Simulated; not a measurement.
Values are calculated unless marked as measured or tabulated.
Question: The astatine anion At-, [Rn], held by a Watson sphere: a shell of charge +1 at radius R that stands for the Madelung well of a crystal (potential energy -1/R inside, -1/r outside, in hartree with lengths in bohr). Level of theory: scalar-relativistic Kohn-Sham, LB94 model potential, spin-polarised, spherical densities, point nucleus (a radial shooting solver on a logarithmic mesh with Libxc functionals). Response by self-consistent Sternheimer equations with the Hartree and adiabatic LDA kernel, the relativistic mass of each level held fixed and spin-orbit coupling left out. The sphere does not respond.

| R (bohr) | e(5d) (eV) | e(6s) (eV) | e(6p) (eV) | <r> 6p (bohr) | sum of <r^2> (bohr^2) | X-ray form factor at sin(theta)/lambda = 0.3 1/angstrom | alpha (bohr^3) |
|---|---|---|---|---|---|---|---|
| 2.75 | -45.288 | -24.447 | -11.353 | 2.609 | 82.91 | 63.755 | 42.05 |
| 3.59 | -44.326 | -23.321 | -10.360 | 2.686 | 86.09 | 63.785 | 50.63 |
| 4.89 | -43.052 | -21.960 | -8.992 | 2.743 | 88.75 | 63.797 | 61.45 |
| 5.09 | -42.880 | -21.784 | -8.813 | 2.747 | 88.98 | 63.797 | 62.67 |

Estimate the row for R = 3.6 bohr.

Answer: e(5d) (eV) -44.315; e(6s) (eV) -23.309; e(6p) (eV) -10.349; <r> 6p (bohr) 2.686; sum of <r^2> (bohr^2) 86.12; X-ray form factor at sin(theta)/lambda = 0.3 1/angstrom 63.785; alpha (bohr^3) 50.73.

Run times: 5 timed runs behind this took 0.66 to 0.76 s of wall time each (median 0.67 s), on one thread (processor not recorded).
